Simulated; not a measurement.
Program: an electronic-structure code.

The input (input.yaml):

```yaml
accuracy: low
crystal:
  lattice:
    - [0.0, 5.43, 5.43]
    - [5.43, 0.0, 5.43]
    - [5.43, 5.43, 0.0]
  atoms:
    - { symbol: Si, position: [-0.00884912, -0.06340564, 0.01835141] }
    - { symbol: Si, position: [0.09980809, 0.10508834, 0.10146547] }
    - { symbol: Si, position: [0.00634667, -0.02789808, 0.46873088] }
    - { symbol: Si, position: [0.24482891, -0.01387743, 0.6053249] }
    - { symbol: Si, position: [0.00239347, 0.47092667, -0.0292168] }
    - { symbol: Si, position: [0.12024915, 0.55956215, 0.13529325] }
    - { symbol: Si, position: [0.12518556, 0.37019159, 0.48895027] }
    - { symbol: Si, position: [0.16418417, 0.60522129, 0.57873757] }
    - { symbol: Si, position: [0.47789122, -0.06458972, 0.03248374] }
    - { symbol: Si, position: [0.57810815, 0.10151519, 0.13589207] }
    - { symbol: Si, position: [0.6088806, -0.06137789, 0.45219428] }
    - { symbol: Si, position: [0.6482219, 0.06908936, 0.64779609] }
    - { symbol: Si, position: [0.48984172, 0.49206567, -0.0313701] }
    - { symbol: Si, position: [0.62964366, 0.57975142, 0.12445126] }
    - { symbol: Si, position: [0.55720111, 0.44608492, 0.50832624] }
    - { symbol: Si, position: [0.76814351, 0.54768034, 0.56676884] }
    - { symbol: Al, position: [0.78292311, 0.18535201, 0.77038653], spin: 1.0 }
magnetization:
  spin_polarized: true
basis:
  ecutwfc: 420.0
kpoints:
  mp_grid: { grid: [2, 2, 2] }
hamiltonian:
  xc: pbesol
  pseudopotentials: { kind: paw, paw: { folder: soft_1 } }
scf:
  occupations: { method: fermi_dirac, width: 0.02 }
  lower_state_search: "off"
  max_iter: 73
md:
  timestep: 18.0
  n_steps: 25
  ensemble: nve
  temperature: 1260.0
  initial_velocities: maxwell_boltzmann
  seed: 132830
  friction: 0.01
  temperature_schedule: [{ n_steps: 10, end_temperature: 100.0 }]
```

Command:

```bash
$ dft run input.yaml --threads 1 --pin off --max-ram 3072MiB --backend cpu --events-out ev --progress --plain --runs-dir out
```

Task: Does this input run?

Result: The program refused the input.

```
Error: invalid value for `md.friction`: only applies to ensemble: nvt_langevin or npt_langevin — drop it or switch ensemble
```

Time and hardware: the PBEsol dynamics run behind this (17 atoms in its input) lasted 0.02 s of wall time on one thread of AMD EPYC 9R45 (Zen 5). The host was shared, and the program was a development build.
